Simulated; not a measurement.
Question: Charge is removed step by step from the 6s1/2 level of the berkelium ion Bk+, starting from [Rn] 5f9 7s1. Method: Dirac Kohn-Sham, BLYP, spin-unpolarised, spherical densities, finite nucleus; open shells are shared between the two j in proportion to 2j + 1; Fermi nuclear charge, rms radius 5.82 fm (estimated from 0.836 A^(1/3) + 0.57 fm); computed with a radial shooting solver on a logarithmic mesh with Libxc functionals. At the starting occupation the eigenvalue is -60.356 eV. Estimate the energy to remove one whole electron from this level, the eigenvalue at the end, and how far E(n) bends from a straight line.

Answer: Delta-SCF 66.512 eV; final eigenvalue -72.904 eV; the deviation from the straight line is -1.571 eV at 0.5 electron removed, the largest on the grid computed. Slater's transition state (half an electron removed) gives 66.453 eV. Integrating minus the eigenvalue over the occupation (Janak's theorem) gives 66.512 eV. The mean slope of the eigenvalue, de/dn, is 12.5 eV per electron.

Time and hardware: 11 timed runs behind this took 0.26 to 0.27 s of wall time each (median 0.26 s), on one thread of Arm Neoverse N1. The hosts were shared, so the times are rough.
